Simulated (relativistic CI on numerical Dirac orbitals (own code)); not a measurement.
Computed by Dirac-Coulomb-Breit CI, orbitals from a KLI potential per configuration, model QED, unscaled Slater integrals (own radial code, finite nucleus).

The strongest absorption lines from the ground level of an ion, among the configurations computed and to levels below about 29400 eV (vacuum wavelength in Å, gf): 0.4256 (0.069), 0.4356 (0.062), 0.5393 (0.21), 0.5739 (0.00017), 0.5799 (0.27), 2.1414 (0.44), 37.555 (0.007).

**Question.** Which ion is it?
A. Bk95+
B. Bk91+
C. Tl77+
D. Bk93+

**Answer.** D. Bk93+ has 4 electrons and the ground level 2s² ¹S0; the strongest line goes to 2s2p ¹P°1. The pattern of lines fixes the number of electrons, and along that sequence the line energies rise steadily with the charge (about as its square where n changes within one kind of shell, about linearly where n is kept but much faster in heavy ions where fine structure, which grows about as Z⁴, sets the gap, and irregularly where shells cross), which fixes Z. Configurations outside the model, such as inner-shell arrays, can give stronger lines. At this charge energies of transitions that change n are usually good to better than 1 %, and those within a shell (Δn = 0) to a few per cent.

LS names give the leading component of a level, which can be under half, so a name can repeat, a term be missing and a line seem to break the LS rules.

Run time: the calculation behind this took 0.63 s of wall time on one thread (processor not recorded).
